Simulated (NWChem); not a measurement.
System: BNH6O; SMILES of its parts BO.N

```xyz
9

B     -0.6501     0.2164     0.0120
H     -1.3096     0.0803     1.0430
H     -1.3192     0.1421    -1.0226
O      0.3235     1.2578     0.0750
H      0.3782     1.7261    -0.7591
N      0.2321    -1.2192     0.0042
H      0.8228    -1.2995    -0.8246
H     -0.3787    -2.0351     0.0521
H      0.8440    -1.2242     0.8217
```
Atoms are numbered in this order, from 1.

Computed with NWChem. Medium grid unless said otherwise, to which SCAN and Minnesota functionals are sensitive. The geometry was optimised at PBE0/def2-SVP. Total energies of different functionals are on different scales.

| level | energy (Ha) | highest occupied level (eV) | orbital gap (eV) | dipole (D) |
|---|---|---|---|---|
| B3LYP/def2-SVP | -158.3667 | -6.50 | 6.93 | 5.04 |
| PBE/def2-SVP | -158.1567 | -5.18 | 5.11 | 4.98 |
| LC-wPBE (HJS exchange hole, range parameter 0.4 per bohr)/def2-SVP | -158.2585 | … | … | … |
| r2SCAN/def2-SVP | -158.2664 | -5.54 | 6.28 | 5.09 |
| B3PW91/def2-SVP | -158.3060 | -6.49 | 7.27 | 5.09 |
| SCAN/def2-SVP | -158.2932 | -5.56 | 6.23 | 5.10 |
| M05-2X/def2-SVP | -158.3223 | -8.28 | 10.26 | 5.12 |
| RPBE/def2-SVP | -158.3539 | -5.17 | 5.05 | 4.96 |
| LDA (Slater exchange, VWN5)/def2-SVP | -157.0437 | -5.23 | 5.08 | 5.04 |
| KT2/def2-SVP | -160.7652 | -5.33 | 5.24 | 4.88 |
| Hartree-Fock/def2-SVP | -157.4106 | -10.53 | 14.37 | 5.24 |

Task: Complete the blanks.

Result: 
- LC-wPBE (HJS exchange hole, range parameter 0.4 per bohr)/def2-SVP, highest occupied level (eV): -9.56
- LC-wPBE (HJS exchange hole, range parameter 0.4 per bohr)/def2-SVP, orbital gap (eV): 12.71
- LC-wPBE (HJS exchange hole, range parameter 0.4 per bohr)/def2-SVP, dipole (D): 5.19
